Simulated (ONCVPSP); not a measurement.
# Building the ONCV potential for rhenium (PBE, scalar-relativistic).

```
Element                 : Re (Z = 75)
Generator               : ONCVPSP 4.0.1
Type                    : optimised norm-conserving Vanderbilt (ONCV)
Functional              : PBE
Relativity              : scalar-relativistic
Frozen core             : [Kr] 4d10 4f14
Valence charge          : 15
Reference configuration : 5s2 5p6 5d6 6s1
Partial waves           : 5s+6s: rc 1.85 bohr, ncon 3, nbas 6, qcut 6.7 1/bohr, 2 projectors; 5p: rc 1.10 bohr, ncon 4, nbas 7, qcut 8.1 1/bohr, 2 projectors, debl 3.2 Ha; 5d: rc 2.30 bohr, ncon 5, nbas 9, qcut 8.2 1/bohr, 2 projectors, debl 1 Ha
Local potential         : polynomial inside 0.90 bohr (lpopt 4, dvloc0 0 Ha)
Core correction         : Teter function, fcfact 3, rcfact 1.3
```

All-electron outer shells of the reference configuration (PBE, scalar-relativistic, ld1.x):

| shell | level (eV) | outermost node (bohr) | outermost maximum (bohr) |
| --- | --- | --- | --- |
| 5s | -83.09 | 0.52 | 0.93 |
| 5p | -45.00 | 0.56 | 1.06 |
| 4f | -40.10 | – | 0.41 |
| 6s | -5.30 | 1.25 | 2.61 |
| 5d | -4.00 | 0.62 | 1.45 |

**Question.** Does the generator finish with these settings?

**Answer.** Yes, a potential is produced and its reference levels are reproduced.

**Question.** Estimate the cutoffs (Ha) at which the residual kinetic energy of the hardest occupied pseudo-wave falls to 1 and 0.1 mHa per electron.

**Answer.** 34 Ha and 89 Ha.

**Question.** What does a ghost test show?

**Answer.** No bound ghost flagged; GHOST(+) flagged for s at 50.8 eV, p at 293.5 eV.

**Question.** Which valence shell sets the plane-wave cutoff?

**Answer.** 5p: 34 Ha for 1 mHa per electron, against 15 Ha for 5d.

Its largest configuration-test error is -2.2 meV (5s2 5p6 5d5 6s0). 1 of 4 tests not solved or not reliable.

Timing: the ONCVPSP run behind this took 5 s of wall time on one thread (processor not recorded).
